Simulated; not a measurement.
Problem. The mean radii <r> (bohr) of the occupied orbitals of an atom or ion are listed with their occupations. Calculated with a radial shooting solver on a logarithmic mesh with Libxc functionals: Dirac Kohn-Sham, LB94 model potential, spin-unpolarised, spherical densities, finite nucleus; Fermi nuclear charge, rms radius of each element as measured or else 0.836 A^(1/3) + 0.57 fm.

orbital  occ.      <r>
1s1/2       2  0.01386
2s1/2       2  0.05740
2p1/2       2  0.04648
2p3/2       4  0.05658
3s1/2       2   0.1493
3p1/2       2   0.1402
3p3/2       4   0.1583
3d3/2       4   0.1365
3d5/2       6   0.1419
4s1/2       2   0.3244
4p1/2       2   0.3223
4p3/2       4   0.3578
4d3/2       4   0.3537
4d5/2       6   0.3642
4f5/2       6   0.3501
4f7/2       8   0.3550
5s1/2       2   0.6400
5p1/2       2   0.6558
5p3/2       2   0.7119

Name the element and its charge. Open shells, if any, fill j = l - 1/2 first.

Solution. Z = 91, protactinium, charge +25: Pa25+ in [Kr] 4d10 4f14 5s2 5p4. The 1s radius gives Z: for a bare nucleus <r> = (2 gamma + 1)/(2Z) with gamma = sqrt(1 - (Z/c)^2), 0.01371 bohr for Z = 91, and screening makes it slightly larger (0.01386 here). The occupations add up to 66, and the charge is Z minus that.

Time and hardware: the run behind this needed 0.15 s (wall time) on one thread (processor not recorded).
